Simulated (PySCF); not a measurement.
Two species compared at the same levels of theory.

First species: C₄H₄FN₃.
SMILES: `C=Cn1cnnc1F`

Second species: C6H8O.
Structure used (GFN2-xTB), in Å, numbered top down from 1:
```
atom  x, y, z in Å
C1     3.9176    0.8049    0.2625
C2     2.7285    0.2643    0.3196
C3     1.5919   -0.2703    0.3995
C4     0.4037   -0.8186    0.4688
C5    -0.8024   -0.3056   -0.2564
O6    -1.9172   -0.3915    0.6045
C7    -3.1065    0.0482    0.0089
H8     4.7518    0.3869    0.8028
H9     4.1094    1.6879   -0.3257
H10    0.2297   -1.6930    1.0808
H11   -0.9804   -0.9245   -1.1568
H12   -0.6469    0.7330   -0.5895
H13   -3.8839   -0.0417    0.7647
H14   -3.0303    1.0947   -0.3133
H15   -3.3695   -0.5667   -0.8620
```

Levels: B3LYP/def2-SVPD for dipole moment, HOMO energy, LUMO energy, HOMO–LUMO gap, static isotropic polarisability and electronic spatial extent ⟨r²⟩ about the centre of nuclear charge; TDDFT B3LYP/def2-SVPD for lowest singlet excitation; TDA B3LYP/def2-SVPD for lowest triplet excitation (Tamm–Dancoff); GFN2-xTB for rotational constant A and rotational constant C. Geometries: GFN2-xTB. Each structure is a single optimised conformer of the isolated species, non-relativistic unless stated. Electronic properties by PySCF.

Dipoles, sizes and rotational constants follow the conformer. The torsions of the flexible species, by atom-mapped SMILES:
- `[CH2:1]=[CH:2][n:3]1[cH:4][n:5][n:6][c:7]1[F:8]`: C1–C2–N3–C4 0°
- `[CH2:1]=[C:2]=[C:3]=[CH:4][CH2:5][O:6][CH3:7]`: C3–C4–C5–O6 -139°, C4–C5–O6–C7 -179°

Values for the first species:

```
Dipole moment                                                     : 5.32 D
HOMO energy                                                       : -7.50 eV
LUMO energy                                                       : -1.64 eV
HOMO–LUMO gap                                                     : 5.86 eV
Lowest singlet excitation                                         : 4.82 eV
Lowest triplet excitation (Tamm–Dancoff)                          : 3.96 eV
Static isotropic polarisability                                   : 67.6 au
Electronic spatial extent ⟨r²⟩ about the centre of nuclear charge : 845 bohr²
Rotational constant A                                             : 3.628 GHz
Rotational constant C                                             : 1.313 GHz
```

Problem. Estimate the same properties for the second species, and the change in each.

Solution. 
| property | first | second | second less first |
| --- | --- | --- | --- |
| dipole moment | 5.32 D | 1.33 D | -3.99 D |
| HOMO energy | -7.50 eV | -6.69 eV | +0.81 eV |
| LUMO energy | -1.64 eV | -1.72 eV | -0.08 eV |
| HOMO–LUMO gap | 5.86 eV | 4.97 eV | -0.89 eV |
| lowest singlet excitation | 4.82 eV | 4.12 eV | -0.70 eV |
| lowest triplet excitation (Tamm–Dancoff) | 3.96 eV | 2.76 eV | -1.20 eV |
| static isotropic polarisability | 67.6 au | 92.5 au | +24.9 au |
| electronic spatial extent ⟨r²⟩ about the centre of nuclear charge | 845 bohr² | 1329 bohr² | +484 bohr² |
| rotational constant A | 3.628 GHz | 14.637 GHz | +11.009 GHz |
| rotational constant C | 1.313 GHz | 0.854 GHz | -0.459 GHz |

On the first: The vertical singlet–triplet gap S1 − T1 is 0.86 eV (TDDFT singlet less Tamm–Dancoff triplet; S1: HOMO→LUMO, weight 0.98; T1: HOMO−2→LUMO, weight 0.68).

On the second: In atomic units the dipole is 0.53 e·bohr (1 au = 2.5417 D). The vertical singlet–triplet gap S1 − T1 is 1.36 eV (TDDFT singlet less Tamm–Dancoff triplet; S1: HOMO−1→LUMO, weight 0.91; T1: HOMO→LUMO, weight 0.95).

Time and hardware: of two timed runs behind this (TDDFT B3LYP/def2-SVPD; inputs of 12 to 15 atoms), the shorter took 28 s of wall time and the longer 82 s, on one thread of Intel Xeon 6975P-C (where recorded). Some hosts were shared with other jobs.
